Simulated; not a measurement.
Computed with an electronic-structure code on PBE0-D4/def2-TZVP structures; ΔE is electronic, products minus reactants. CCSD(T)/CBS adds triple-zeta CCSD(T) − MP2 to the extrapolated MP2 energy (def2 sets, frozen cores). DFT in def2-TZVPP. Elements past krypton have def2 core potentials. For Ge, Ta outer-core shells are correlated without core-valence functions, which leaves a few kJ/mol of doubt a bond. Scalar relativity is left out up to krypton. One conformer a species, not always the lowest.

`C[O][GeH]([F])[Cl]` + `C[O][Ta](=[O])([F])[F]` → `C[O][GeH]([Cl])[O]C` + `[O]=[Ta]([F])([F])[F]`  (redistribution)

| level | ΔE (eV) |
| --- | --- |
| r2SCAN-D4 | 0.08 |
| ωB97X-V | 0.07 |
| ωB97M-V | 0.07 |
| B2PLYP | 0.12 |
| r2SCAN | 0.08 |
| CCSD(T)/def2-TZVPP | 0.10 |
| HF/def2-QZVPP | 0.16 |
| HF/CBS(def2) | 0.16 |

Task: What does CCSD(T)/CBS give? (Estimate.)

Result: The calculation gave: +0.09 eV. The listed levels differ from it by -0.01, -0.02, -0.02, 0.03, -0.01, 0.01, 0.07, 0.07 eV.

Largest T1 diagnostic among the species: 0.020.

In def2-TZVPP, CCSD(T) changes the Hartree–Fock value by −0.05 eV (the triples alone add −0.01 eV) and MP2 changes it by −0.05 eV. The D4 term adds −0.04 eV with B3LYP and −0.02 eV with PBE0; it sums over pairs of atoms, weighted by their polarisabilities, and B3LYP, whose exchange is more repulsive, gets the larger term.

B3LYP here is the variant with VWN-RPA as its local correlation; programs differ in this.

CCSD(T)/CBS has its own doubt, a few kJ/mol and more with outer-core shells, so smaller differences from it don't rank the levels.

Wall-clock times of runs on species here (5 to 13 atoms): PBE0-D4/def2-TZVPP single point (4 runs), 2.4 to 6.5 s each on 2 to 4 threads, plus one NVIDIA H100 GPU for one of the runs; PBE0-D4/def2-TZVP vibrational analysis (3 runs), 43 s to 2.7 min each on 4 threads. They ran on various AMD EPYC, Arm Neoverse and Intel Xeon processors (where recorded). Some hosts and some GPUs were shared, and the program was a development build.
